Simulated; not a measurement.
Trend from Hf to Rn: ionisation energy by Delta-SCF between NIST ground configurations, and size. Calculated with a radial shooting solver on a logarithmic mesh with Libxc functionals: Dirac Kohn-Sham, LDA (Slater exchange, Perdew-Wang correlation), spin-unpolarised, spherical densities, finite nucleus; open shells are shared between the two j in proportion to 2j + 1; Fermi nuclear charge, rms radius of each element as measured or else 0.836 A^(1/3) + 0.57 fm.

| species | configuration | IE (eV) | NIST (eV) | kind | -e(HOMO) (eV) | r at 0.001 e/bohr^3 (bohr) |
|---|---|---|---|---|---|---|
| Hf | [Xe] 4f14 5d2 6s2 | 6.733 | 6.825 | exp. | 2.699 (5d5/2) | 4.98 |
| Ta | [Xe] 4f14 5d3 6s2 | 8.693 | 7.550 | exp. | 3.559 (5d5/2) | 4.88 |
| W | [Xe] 4f14 5d4 6s2 | 9.125 | 7.864 | exp. | 4.400 (5d5/2) | 4.79 |
| Re | [Xe] 4f14 5d5 6s2 | 9.509 | 7.834 | exp. | 5.232 (5d5/2) | 4.69 |
| Os | [Xe] 4f14 5d6 6s2 | 9.857 | 8.438 | exp. | 6.060 (5d5/2) | 4.60 |
| Ir | [Xe] 4f14 5d7 6s2 | 10.179 | 8.967 | exp. | 6.586 (6s1/2) | 4.52 |
| Pt | [Xe] 4f14 5d9 6s1 | 9.544 | 8.959 | exp. | 5.881 (5d5/2) | 4.36 |
| Au | [Xe] 4f14 5d10 6s1 | 9.776 | 9.226 | exp. | 6.093 (6s1/2) | 4.28 |
| Hg | [Hg] | 11.045 | 10.438 | exp. | 7.133 (6s1/2) | 4.30 |
| Tl | [Hg] 6p1 | 5.513 | 6.108 | exp. | 2.304 (6p3/2) | 4.57 |
| Pb | [Hg] 6p2 | 6.954 | 7.417 | exp. | 3.316 (6p3/2) | 4.74 |
| Bi | [Hg] 6p3 | 8.301 | 7.286 | exp. | 4.256 (6p3/2) | 4.77 |
| Po | [Hg] 6p4 | 9.613 | 8.418 | exp. | 5.167 (6p3/2) | 4.74 |
| At | [Hg] 6p5 | 10.912 | 9.318 | exp. | 6.064 (6p3/2) | 4.67 |
| Rn | [Rn] | 12.211 | 10.749 | exp. | 6.956 (6p3/2) | 4.59 |

Reference values: NIST Atomic Spectra Database (exp. = measured, semi-emp. = semi-empirical, theory = theoretical value adopted there). Spin polarisation and multiplet splitting are left out, so open shells lie too high by an amount that depends on their filling. Sharing an open shell by 2j + 1 raises it above the true ground level by a part of the spin-orbit splitting, which enters the differences from NIST.

Beside tabulated values, note that spin-unpolarised runs miss the spin-polarisation part of the exchange energy of open shells.

Time and hardware: 30 timed runs behind this took 0.12 to 0.14 s of wall time each (median 0.13 s), on one thread (processor not recorded).
